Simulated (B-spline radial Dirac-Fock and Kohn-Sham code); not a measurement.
## Pa: scattering cross sections and density moments

System: neutral protactinium, configuration [Rn] 5f2 6d3 (an excited configuration).

Level of theory: relativistic Hartree-Fock (Dirac-Fock) wave functions, averaged over the configuration; a B-spline atomic structure program.

```
Sum of ⟨r⟩                          : 58.29 bohr
Sum of ⟨r²⟩                         : 106.3 bohr²
Sum of ⟨1/r⟩                        : 771.23 per bohr
Langevin diamagnetic susceptibility : -84.2 × 10⁻⁶ cm³/mol
Lamb shielding (α²/3)Σ⟨1/r⟩         : 13690 ppm
```

Coherent scattering is the Thomson cross section weighted by f₀², without anomalous dispersion; incoherent scattering is Klein-Nishina weighted by S. The Lamb formula is the non-relativistic shielding expression. Electron correlation is left out.

| hν (keV) | coherent (b) | incoherent (b) | incoherent per electron (b) |
| --- | --- | --- | --- |
| 1 | 5251 | 1.658 | 0.0182 |
| 5 | 3412 | 10.14 | 0.111 |
| 10 | 2123 | 17.28 | 0.190 |
| 17.4793 | 1215 | 24.30 | 0.267 |
| 20 | 1035 | 25.95 | 0.285 |
| 30 | 609.5 | 30.70 | 0.337 |
| 200 | 28.88 | 33.96 | 0.373 |
| 1000 | 1.414 | 18.99 | 0.209 |

Incoherent scattering overtakes coherent scattering between 30 and 200 keV.

Values without a named source are computed, but for edge energies of neutral atoms, which are taken from tables.
